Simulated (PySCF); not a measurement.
Two-component Hartree-Fock for Rf⁶⁷⁺ (rutherfordium, charge +67)

Start: [Kr] 4d1; 4d5/2 filled at m_j = +5/2. Calculated with PySCF 2.14 in an even-tempered Gaussian basis (15 s from 13 bohr⁻², ratio 2.8; 14 p from 17 bohr⁻², ratio 2.8; 9 d from 17 bohr⁻², ratio 2.8; 3 f from 61 bohr⁻², ratio 3): generalised Hartree-Fock with the X2C-1e Hamiltonian and a Gaussian nucleus; one run each with spin-orbit coupling (SO) screened by Boettger's factors, then bare. This is a chosen level, not necessarily the ground level.

| spinor shell | electrons | ε, screened SO (eV) | ε, bare SO (eV) | weight of nominal j (bare SO) | rms radius, bare SO (bohr) |
| --- | --- | --- | --- | --- | --- |
| 1s1/2 | 2 | -162031.0 | -162021.9 | 1.000 | 0.0125 |
| 2s1/2 | 2 | -35418.8 | -35415.8 | 1.000 | 0.0508 |
| 2p1/2 | 2 | -34433.0 | -34591.9 | 1.000 | 0.0417 |
| 2p3/2 | 4 | -27245.8 | -27214.2 | 1.000 | 0.0532 |
| 3s1/2 | 2 | -12337.9 | -12337.0 | 1.000 | 0.129 |
| 3p1/2 | 2 | -11900.1 | -11937.9 | 1.000 | 0.121 |
| 3p3/2 | 4 | -10113.2 | -10105.0 | 1.000 | 0.143 |
| 3d3/2 | 4 | -9473.2 | -9496.1 | 1.000 | 0.122 |
| 3d5/2 | 6 | -9138.4 | -9124.7 | 1.000 | 0.127 |
| 4s1/2 | 2 | -5817.9 | -5817.6 | 1.000 | 0.270 |
| 4p1/2 | 2 | -5624.3 | -5636.9 | 1.000 | 0.261 |
| 4p3/2 | 4 | -5028.5 | -5025.7 | 1.000 | 0.291 |
| 4d5/2 | 1 | -4644.2 | -4639.4 | 1.000 | 0.285 |

```tsv
quantity	screened SO	bare SO
E (hartree)	-34717.77048	-34728.01962
M_J	5/2	5/2
⟨J²⟩	8.750	8.750
⟨L²⟩	6.394	6.414
⟨S²⟩	1.144	1.165
```

Each row is a mean over spinors that exchange with the open shell spreads, by up to 22.392 eV (4p3/2).

Breit and QED terms are absent; they matter most for the inner s and p1/2 levels.

Densities and radii are taken from the X2C orbitals without a picture-change correction, which distorts them close to the nucleus.
